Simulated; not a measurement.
`C[SiH2]C(F)BF` and `C[SiH2]C(F)S` differ in one atom or group.

PBE0-D4/def2-TZVP geometries, multiplicity 1. Each molecule was computed in one conformer, which needn't be the lowest.

| property | `C[SiH2]C(F)BF` |
| --- | --- |
| HOMO–LUMO gap (B3LYP/def2-TZVPP) / eV | 6.90 |
| HOMO–LUMO gap (ωB97M-V/def2-TZVPP) / eV | 11.56 |
| HOMO–LUMO gap (PBE/def2-TZVPP) / eV | 4.91 |
| HOMO–LUMO gap (PBE0/def2-TZVPP) / eV | 7.36 |
| HOMO energy (PBE0/def2-TZVPP) / eV | -8.31 |
| size of the dipole moment (B3LYP/def2-TZVPP) / D | 1.78 |

Problem. What does the change do to each property? (An estimate is asked.)

Solution. The program gave:
| property | `C[SiH2]C(F)S` | shift |
| --- | --- | --- |
| HOMO–LUMO gap (B3LYP/def2-TZVPP) / eV | 7.18 | 0.28 |
| HOMO–LUMO gap (ωB97M-V/def2-TZVPP) / eV | 11.57 | 0.01 |
| HOMO–LUMO gap (PBE/def2-TZVPP) / eV | 5.49 | 0.58 |
| HOMO–LUMO gap (PBE0/def2-TZVPP) / eV | 7.68 | 0.32 |
| HOMO energy (PBE0/def2-TZVPP) / eV | -7.43 | 0.88 |
| size of the dipole moment (B3LYP/def2-TZVPP) / D | 1.75 | -0.03 |

With PBE0 the HOMO rises by 0.88 eV and the LUMO rises by 1.20 eV, so the gap widens by about 0.32 eV. PBE moves the HOMO by 0.65 eV and ωB97M-V by 0.93 eV. Dipoles are sizes alone; their direction can turn.

B3LYP here is the variant with VWN-RPA as its local correlation; programs differ in this.

Positive LUMOs are unbound, so they and the gaps depend on the basis.

Wall-clock times of runs on species here (12 to 13 atoms): PBE0-D4/def2-TZVPP single point (2 runs), 2.1 to 6.5 s each on 2 to 4 threads, plus one NVIDIA H100 GPU for one of the runs; PBE0-D4/def2-TZVP vibrational analysis, 3.7 min on 4 threads. They ran on AMD EPYC 7R13 or Intel Xeon Platinum 8559C (where recorded). Some hosts and some GPUs were shared with other jobs. The program was a development build.
